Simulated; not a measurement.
InEt2(iBu) (C₈H₁₉In). Total charge 0; triplet. Geometry r2SCAN-D4/def2-SVP, that of the neutral singlet; atoms count from 1.

Cartesian coordinates in Å:
```
In 0.121 -0.718 -0.255
C -0.855 -2.488 0.615
C -0.266 -3.811 0.120
H -1.929 -2.429 0.355
H -0.795 -2.418 1.714
H -0.790 -4.687 0.546
H -0.327 -3.908 -0.978
H 0.799 -3.920 0.393
C 0.023 -0.422 -2.432
C 0.875 0.723 -2.974
H -1.045 -0.268 -2.676
H 0.293 -1.381 -2.910
H 0.771 0.842 -4.068
H 0.603 1.690 -2.519
H 1.949 0.571 -2.769
C 1.215 0.718 1.017
C 0.311 1.843 1.535
C -0.847 1.296 2.370
C -0.210 2.717 0.395
H 2.057 1.137 0.437
H 1.650 0.155 1.862
H 0.913 2.498 2.200
H -1.525 0.680 1.748
H -1.454 2.105 2.809
H -0.487 0.656 3.192
H -0.852 2.129 -0.290
H 0.616 3.129 -0.207
H -0.814 3.560 0.768
```

In the def2 sets In takes a core potential; there is no spin–orbit coupling. At PBE0-D4/def2-TZVP a singlet of charge 0 lies 3.85 eV below the triplet at the same geometry.

(1) Estimate the Mulliken populations from the PBE0/def2-TZVP orbitals of the program.

(2) Where does the spin sit?

(3) And the Mayer bond orders between bonded heavy atoms (over 0.3)?

## Answers

(1) 
```csv
atom,charge (e),spin (α − β)
In1,0.05,1.16
C2,-0.32,0.43
C3,-0.36,-0.03
H4,0.16,0.00
H5,0.16,0.01
H6,0.13,0.05
H7,0.14,0.00
H8,0.14,0.01
C9,-0.34,0.42
C10,-0.37,-0.01
H11,0.16,0.00
H12,0.16,-0.01
H13,0.15,0.04
H14,0.14,0.00
H15,0.14,0.01
C16,-0.47,-0.11
C17,0.05,0.00
C18,-0.38,0.00
C19,-0.40,0.00
H20,0.13,0.01
H21,0.14,0.00
H22,0.07,0.00
H23,0.12,0.00
H24,0.11,0.00
H25,0.12,0.00
H26,0.13,0.00
H27,0.12,0.00
H28,0.12,0.00
```
Mulliken values and Mayer orders depend strongly on the basis.

(2) Summed by element: In 1.16, C 0.71, H 0.13, of 2 unpaired in all. Largest on single atoms: In1 1.16, C2 0.43, C9 0.42.

(3) In1–C2 0.64 (2.20 Å); In1–C9 0.66 (2.20 Å); In1–C16 0.85 (2.21 Å); C2–C3 1.04 (1.53 Å); C9–C10 1.04 (1.53 Å); C16–C17 1.00 (1.53 Å); C17–C18 0.98 (1.53 Å); C17–C19 0.97 (1.53 Å).
